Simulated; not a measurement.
Consider the formal exchange of groups at a C–Ga bond: `C[CH2][GaH][NH2]` + `F[SiH2][SiH3]` → `CC[SiH](F)[SiH3]` + `[NH2][GaH2]`.

Calculated with an electronic-structure code (gas phase, PBE0-D4/def2-TZVP geometries, no zero-point term in ΔE). CBS: MP2 limit from def2 TZ/QZ plus the TZ coupled-cluster correction, frozen cores. Functionals use def2-TZVPP. For Ga outer-core shells are correlated without core-valence functions, which leaves a few kJ/mol of doubt a bond. Scalar relativity is left out up to krypton. Each species was taken in one conformer, which may not be the lowest.

`C[CH2][GaH][NH2]`:

Z-matrix (Å, degrees):
```
C
C 1 1.524
H 1 1.093 2 111.6
H 1 1.093 2 111.6 3 -119.8
H 1 1.094 2 112.0 3 120.1
Ga 2 1.971 1 114.5 3 59.8
H 2 1.096 1 110.7 3 -178.2
H 2 1.096 1 110.6 3 -62.1
N 6 1.820 2 116.8 1 -0.5
H 6 1.566 2 127.4 1 179.5
H 9 1.006 6 124.1 2 0.0
H 9 1.006 6 124.2 2 -180.0
```

`F[SiH2][SiH3]`:

```xyz
8

F    -1.365    0.046    1.810
Si    0.100    0.068    1.152
Si   -0.075   -0.069   -1.180
H     0.765    1.330    1.570
H     0.861   -1.083    1.704
H    -0.741   -1.334   -1.585
H     1.300   -0.041   -1.752
H    -0.845    1.083   -1.718
```

`CC[SiH](F)[SiH3]`:

Z-matrix (Å, degrees):
```
C
C 1 1.527
H 1 1.092 2 111.3
H 1 1.093 2 111.4 3 -120.1
H 1 1.093 2 111.3 3 119.8
Si 2 1.866 1 113.7 3 -60.0
H 2 1.096 1 110.6 3 62.3
H 2 1.097 1 110.7 3 179.4
Si 6 2.346 2 112.6 1 178.9
F 6 1.612 2 108.7 1 58.6
H 6 1.491 2 109.8 1 -57.5
H 9 1.488 6 110.7 2 -58.1
H 9 1.487 6 111.3 2 -179.3
H 9 1.490 6 109.0 2 61.0
```

`[NH2][GaH2]`:

Z-matrix (Å, degrees):
```
N
Ga 1 1.813
H 1 1.006 2 124.1
H 1 1.006 2 124.0 3 -180.0
H 2 1.561 1 116.7 3 -180.0
H 2 1.561 1 116.7 3 0.0
```

```json
{"species": "`C[CH2][GaH][NH2]`", "PBE-D4 energy (Eh)": "-2060.23198"}
{"species": "`F[SiH2][SiH3]`", "PBE-D4 energy (Eh)": "-681.54054"}
{"species": "`CC[SiH](F)[SiH3]`", "PBE-D4 energy (Eh)": "-760.10369"}
{"species": "`[NH2][GaH2]`", "PBE-D4 energy (Eh)": "-1981.67718"}
```

**Question.** Work out ΔE.

**Answer.** ΔE = (-760.10369) + (-1981.67718) − (-2060.23198) − (-681.54054) = -0.00835 Eh = -0.23 eV. CCSD(T)/CBS gives -0.15 eV.

Largest T1 diagnostic among the species: 0.014.

In def2-TZVPP, CCSD(T) changes the Hartree–Fock value by +0.04 eV (the triples alone add −0.00 eV) and MP2 changes it by +0.06 eV. Leaving LDA and LC-ωPBE aside and taking each functional with its dispersion term where it has one, the values, not all of them listed here, spread over 0.14 eV, from B97M-V to B2PLYP. LDA lies −0.04 eV from PBE without D4.

Wall-clock times of runs on species here (6 to 14 atoms): LC-wPBE/def2-TZVPP single point, 0.45 s on 4 threads; PBE-D4/def2-TZVPP single point (4 runs), 0.4 to 3.6 s each on 2 to 4 threads; PBE0-D4/def2-TZVPP single point (4 runs), 0.45 to 4.7 s each on 2 to 4 threads; PBE0-D4/def2-TZVP relaxation (4 runs), 2.3 to 33 s each on 2 to 4 threads; CCSD(T)/def2-TZVPP single point (4 runs), 2.7 s to 8 min each on 2 to 4 threads; PBE0-D4/def2-TZVP vibrational analysis (4 runs), 11 s to 4.4 min each on 2 to 4 threads. They ran on various AMD EPYC, Arm Neoverse and Intel Xeon processors (where recorded). Some hosts were shared with other jobs. The program was a development build.
